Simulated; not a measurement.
Q: These are the eigenvalues of the occupied orbitals of an atom or ion with whole-number occupations (hartree). Calculated with a radial shooting solver on a logarithmic mesh with Libxc functionals: scalar-relativistic Kohn-Sham, SCAN, spin-polarised, spherical densities, finite nucleus; meta-GGA in the generalised Kohn-Sham scheme; Fermi nuclear charge, rms radius of each element as measured or else 0.836 A^(1/3) + 0.57 fm.

orbital  eigenvalue
1s down   -4266.662
1s up     -4266.662
2s up     -800.8442
2s down   -800.8439
2p up     -665.9752
2p down   -665.9750
3s up     -204.3816
3s down   -204.3778
3p up     -166.7758
3p down   -166.7715
3d up     -133.9564
3d down   -133.9527
4s up     -53.94812
4s down   -53.94489
4p up     -41.61269
4p down   -41.60959
4d up     -29.11068
4d down   -29.10690
4f up     -15.91119
4f down   -15.90536
5s up     -13.61455
5s down   -13.60482
5p up      -9.80336
5p down    -9.78917
5d up      -5.73072
5d down    -5.70797
6s up      -3.67637
6s down    -3.65764
6p up      -2.66706
6p down    -2.64906
5f up      -2.02349

Which element is it, and in what charge state? The configuration may be excited. Open shells, if any, are filled with parallel spins first.

A: Z = 92, uranium, charge +5: U5+ in [Rn] 5f1. The list shows which subshells hold electrons but not how many an open one holds; the 1s level, -4266.7 hartree, gives Z - s = 92.4 by -(Z - s)^2/2, which with screening and relativity narrows Z to a few neighbours, and the depths of the outer levels then fix element, charge and occupations together.

The calculation behind this took 0.47 s of wall time on one thread (processor not recorded).
